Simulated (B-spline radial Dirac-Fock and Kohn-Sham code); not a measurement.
Form factor and incoherent scattering function of Cm⁶²⁺

System: Cm⁶²⁺, configuration [Ar] 3d10 4s2 4p4.

The run's input, task.json:

```json
{"items": [{
  "Z": 96,
  "q": 62,
  "cfg": [[1, 0, 2], [2, 0, 2], [2, 1, 6], [3, 0, 2], [3, 1, 6], [3, 2, 10], [4, 0, 2], [4, 1, 4]],
  "A": 247,
  "rrms": 5.8153,
  "do": ["scatter"],
  "s": [0.0, 0.05, 0.06, 0.07, 0.09, 0.12, 0.15, 0.19, 0.25, 0.31, 0.39, 0.5, 0.64, 0.81, 1.02, 1.3, 1.64, 2.08, 2.64, 3.35, 4.25, 5.39, 6.84],
  "pz": [0, 0.1, 0.2, 0.3, 0.4, 0.5, 0.6, 0.8, 1.0, 1.2, 1.4, 1.6, 1.8, 2.0, 2.5, 3.0, 4.0, 5.0, 7.0, 10.0, 15.0, 20.0, 30.0, 40.0, 60.0, 100.0],
  "hv_scatter": [1000, 5000, 10000, 17479.3, 20000, 30000, 100000, 1000000]
}]}
```

Launch: `python xray_run.py task.json out`

Model: Dirac-Fock densities. Program: an atomic code on a B-spline grid. f₀ is the Fourier transform of the spherical electron density, S the Waller-Hartree incoherent function, and s = sin θ/λ. The electron scattering factor follows from the Mott-Bethe formula f_e = 0.023934 Å⁻¹·(Z − f₀)/s².

```tsv
s (Å⁻¹)	f₀	S	f_e (Å)
0	34.000	0.000	–
0.05	33.983	0.017	593.726
0.06	33.976	0.025	412.359
0.07	33.967	0.034	303.001
0.09	33.945	0.057	183.361
0.12	33.902	0.100	103.211
0.15	33.848	0.156	66.114
0.19	33.756	0.250	41.267
0.25	33.580	0.428	23.903
0.31	33.358	0.651	15.601
0.39	32.995	1.012	9.914
0.5	32.377	1.611	6.091
0.64	31.416	2.510	3.774
0.81	30.038	3.738	2.406
1.02	28.117	5.347	1.562
1.3	25.395	7.470	1.000
1.64	22.178	9.849	0.657
2.08	18.549	12.527	0.428
2.64	14.934	15.342	0.278
3.35	11.517	18.234	0.180
4.25	8.417	21.252	0.116
5.39	6.132	24.274	0.074
6.84	4.860	26.976	0.047
```

f₀ starts at the number of electrons, 34, and has fallen to half at s ≈ 2.32 Å⁻¹. The sum of ⟨r²⟩ over the electrons is 0.9226 bohr². For an ion f_e diverges as s goes to zero, because of the net charge.

Values without a named source are computed, but for edge energies of neutral atoms, which are taken from tables.
